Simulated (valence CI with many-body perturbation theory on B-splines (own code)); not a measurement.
# Forbidden lines of Th LXXXIV

Calculated by configuration interaction combined with many-body perturbation theory (CI+MBPT): five valence electrons over a frozen Dirac-Fock core [He], radial functions for each j: 11 s, 11 p, 10 d, 8 f, 5 g, 2 h, with the one-electron correlation potential Σ1, the two-electron term Σ2, the three-electron term Σ3, Breit, model QED; selected CI, second order for the rest, scaled by the run's own slope (own B-spline code, finite nucleus).

No measured spectrum was set against this ion. As an estimate, large intervals hold to a few tenths of a per cent, small ones and those within an open d or f shell to about a per cent. Among the levels kept, up to 7100 cm⁻¹ of a level comes from second order outside the variational space, and about a tenth of that is noise between levels of different J, which matters for small intervals.

Lines 51 to 100 of 120 in falling wavelength, among levels below 22264 eV, chosen from the decays that carry over 1 % of a level's rate. Wavelengths and rates use the calculated energies. Electric multipoles are in the length gauge, E1 and E2 with the static RPA response of the core. S is in atomic units (e²a₀⁴ for E2 and M2, e²a₀⁶ for E3), for M1 in squared Bohr magnetons. Weak lines are less certain than strong ones. Lines between different terms over intervals too small for the method are left out, as are lines whose strength nearly cancels.

Levels are named by their leading jj configuration (3d3/2^4 stands for four electrons in 3d with j = 3/2), which in mixed levels can hold well under half, so a name can repeat and another be missing. Letters in brackets count levels of one name in rising energy.

```
λ vac (nm)                               Upper                       Lower  Type   A (s⁻¹)  S (a.u.)
   0.08766  (2s^2 2p1/2 2p3/2 3p3/2) J=5/2 [a]  (2s^2 2p1/2 2p3/2^2) J=5/2    E2  7.30e+11  2.02e-06
   0.08763          (2s^2 2p3/2^2 3p3/2) J=7/2        (2s^2 2p3/2^3) J=3/2    E2  1.83e+12  6.75e-06
   0.08763  (2s^2 2p1/2 2p3/2 3p3/2) J=1/2 [a]  (2s^2 2p1/2 2p3/2^2) J=5/2    E2  9.08e+11  8.37e-07
   0.08762          (2s^2 2p3/2^2 3p3/2) J=5/2        (2s^2 2p3/2^3) J=3/2    E2  1.91e+12  5.29e-06
   0.08761          (2s^2 2p3/2^2 3p3/2) J=1/2        (2s^2 2p3/2^3) J=3/2    E2  1.77e+12  1.63e-06
   0.08761          (2s^2 2p1/2^2 3p3/2) J=3/2  (2s^2 2p1/2^2 2p3/2) J=3/2    E2  4.63e+12  8.53e-06
   0.08759  (2s^2 2p1/2 2p3/2 3p3/2) J=3/2 [a]  (2s^2 2p1/2 2p3/2^2) J=5/2    E2  2.42e+12  4.45e-06
   0.08757      (2s^2 2p1/2 2p3/2 3p3/2) J=7/2  (2s^2 2p1/2 2p3/2^2) J=5/2    E2  3.31e+12  1.22e-05
   0.08752  (2s^2 2p1/2 2p3/2 3p3/2) J=5/2 [a]  (2s^2 2p1/2 2p3/2^2) J=3/2    E2  2.92e+12  8.02e-06
   0.08749  (2s^2 2p1/2 2p3/2 3p3/2) J=1/2 [a]  (2s^2 2p1/2 2p3/2^2) J=3/2    E2  2.87e+12  2.63e-06
   0.08746  (2s^2 2p1/2 2p3/2 3p3/2) J=3/2 [a]  (2s^2 2p1/2 2p3/2^2) J=3/2    E2  1.07e+12  1.96e-06
   0.08743      (2s^2 2p1/2 2p3/2 3p3/2) J=7/2  (2s^2 2p1/2 2p3/2^2) J=3/2    E2  3.74e+11  1.37e-06
   0.08738  (2s^2 2p1/2 2p3/2 3p3/2) J=3/2 [b]  (2s^2 2p1/2 2p3/2^2) J=5/2    E2  1.58e+11  2.87e-07
   0.08721      (2s^2 2p3/2^2 3p3/2) J=3/2 [a]        (2s^2 2p3/2^3) J=3/2    E2  6.09e+12  1.10e-05
   0.08713  (2s^2 2p1/2 2p3/2 3p3/2) J=1/2 [b]  (2s^2 2p1/2 2p3/2^2) J=5/2    E2  6.22e+12  5.57e-06
   0.08700  (2s^2 2p1/2 2p3/2 3p3/2) J=1/2 [b]  (2s^2 2p1/2 2p3/2^2) J=3/2    E2  3.12e+12  2.78e-06
   0.08699      (2s^2 2p3/2^2 3p3/2) J=3/2 [b]        (2s^2 2p3/2^3) J=3/2    E2  4.48e+11  7.97e-07
   0.08687  (2s 2p1/2^2 2p3/2 3p3/2) J=1/2 [b]  (2s 2p1/2^2 2p3/2^2) J=5/2    E2  1.66e+12  1.47e-06
   0.08560      (2s 2p1/2^2 2p3/2 3d5/2) J=9/2  (2s 2p1/2^2 2p3/2^2) J=5/2    M2  3.76e+11  1.54e-06
   0.08560      (2s 2p1/2^2 2p3/2 3d5/2) J=9/2  (2s 2p1/2^2 2p3/2^2) J=5/2    E3  2.44e+10  2.61e-07
   0.08529      (2s^2 2p1/2 2p3/2 3d5/2) J=9/2  (2s^2 2p1/2 2p3/2^2) J=5/2    M2  3.76e+11  1.52e-06
   0.08529      (2s^2 2p1/2 2p3/2 3d5/2) J=9/2  (2s^2 2p1/2 2p3/2^2) J=5/2    E3  2.49e+10  2.60e-07
   0.07024  (2s 2p1/2 2p3/2^2 3p3/2) J=7/2 [a]  (2s 2p1/2^2 2p3/2^2) J=5/2    E2  1.63e+12  1.99e-06
   0.07012          (2s^2 2p3/2^2 3d5/2) J=9/2  (2s 2p1/2^2 2p3/2^2) J=5/2    E2  1.10e+12  1.66e-06
   0.07011  (2s 2p1/2 2p3/2^2 3p3/2) J=1/2 [b]  (2s 2p1/2^2 2p3/2^2) J=3/2    E2  3.35e+12  1.01e-06
   0.07004  (2s^2 2p1/2 2p3/2 3p3/2) J=5/2 [a]  (2s^2 2p1/2^2 2p3/2) J=3/2    E2  1.02e+12  9.17e-07
   0.07004  (2s^2 2p1/2 2p3/2 3p3/2) J=5/2 [a]  (2s^2 2p1/2^2 2p3/2) J=3/2    M1  2.29e+11  1.75e-02
   0.07002  (2s^2 2p1/2 2p3/2 3p3/2) J=1/2 [a]  (2s^2 2p1/2^2 2p3/2) J=3/2    E2  2.20e+12  6.62e-07
   0.07002      (2s 2p1/2 2p3/2^2 3p3/2) J=9/2  (2s 2p1/2^2 2p3/2^2) J=5/2    E2  3.99e+12  6.00e-06
   0.07000  (2s^2 2p1/2 2p3/2 3p3/2) J=3/2 [a]  (2s^2 2p1/2^2 2p3/2) J=3/2    E2  4.27e+12  2.56e-06
   0.06999  (2s 2p1/2 2p3/2^2 3p3/2) J=5/2 [e]  (2s 2p1/2^2 2p3/2^2) J=1/2    E2  2.80e+12  2.51e-06
   0.06998      (2s^2 2p1/2 2p3/2 3p3/2) J=7/2  (2s^2 2p1/2^2 2p3/2) J=3/2    E2  4.76e+12  5.70e-06
   0.06986  (2s^2 2p1/2 2p3/2 3p3/2) J=3/2 [b]  (2s^2 2p1/2^2 2p3/2) J=3/2    E2  3.76e+11  2.24e-07
   0.06986  (2s^2 2p1/2 2p3/2 3p3/2) J=3/2 [b]  (2s^2 2p1/2^2 2p3/2) J=3/2    M1  2.55e+11  1.29e-02
   0.06983  (2s^2 2p1/2 2p3/2 3p3/2) J=5/2 [b]  (2s^2 2p1/2^2 2p3/2) J=3/2    E2  3.72e+12  3.31e-06
   0.06978      (2s^2 2p3/2^2 3p3/2) J=3/2 [a]  (2s^2 2p1/2 2p3/2^2) J=1/2    E2  7.73e+11  4.57e-07
   0.06976          (2s^2 2p3/2^2 3p3/2) J=7/2  (2s^2 2p1/2 2p3/2^2) J=5/2    E2  2.17e+12  2.56e-06
   0.06975          (2s^2 2p3/2^2 3p3/2) J=5/2  (2s^2 2p1/2 2p3/2^2) J=5/2    E2  3.76e+12  3.33e-06
   0.06975          (2s^2 2p3/2^2 3p3/2) J=1/2  (2s^2 2p1/2 2p3/2^2) J=5/2    E2  5.50e+12  1.62e-06
   0.06970  (2s^2 2p1/2 2p3/2 3p3/2) J=1/2 [b]  (2s^2 2p1/2^2 2p3/2) J=3/2    E2  2.38e+12  6.99e-07
   0.06967          (2s^2 2p3/2^2 3p3/2) J=7/2  (2s^2 2p1/2 2p3/2^2) J=3/2    E2  3.84e+12  4.50e-06
   0.06967          (2s^2 2p3/2^2 3p3/2) J=5/2  (2s^2 2p1/2 2p3/2^2) J=3/2    E2  2.11e+12  1.86e-06
   0.06964      (2s^2 2p3/2^2 3p3/2) J=3/2 [b]  (2s^2 2p1/2 2p3/2^2) J=1/2    E2  5.13e+12  3.00e-06
   0.06949      (2s^2 2p3/2^2 3p3/2) J=3/2 [a]  (2s^2 2p1/2 2p3/2^2) J=5/2    E2  4.25e+12  2.46e-06
   0.06941      (2s^2 2p3/2^2 3p3/2) J=3/2 [a]  (2s^2 2p1/2 2p3/2^2) J=3/2    E2  7.97e+11  4.59e-07
   0.06935      (2s^2 2p3/2^2 3p3/2) J=3/2 [b]  (2s^2 2p1/2 2p3/2^2) J=5/2    E2  6.46e+11  3.70e-07
   0.06852      (2s^2 2p1/2 2p3/2 3d5/2) J=9/2  (2s^2 2p1/2^2 2p3/2) J=3/2    E3  7.30e+10  1.65e-07
   0.06834          (2s^2 2p3/2^2 3d5/2) J=9/2  (2s^2 2p1/2 2p3/2^2) J=5/2    M2  3.75e+11  4.99e-07
   0.06789  (2s 2p1/2^2 2p3/2 3d3/2) J=5/2 [a]  (2s^2 2p1/2^2 2p3/2) J=3/2    E2  1.51e+13  1.16e-05
   0.06786  (2s 2p1/2 2p3/2^2 3d3/2) J=3/2 [a]  (2s^2 2p1/2 2p3/2^2) J=3/2    E2  5.50e+12  2.83e-06
```

The calculation behind this took 2.5 min on one thread of Arm Neoverse V2. The host was shared with other jobs.
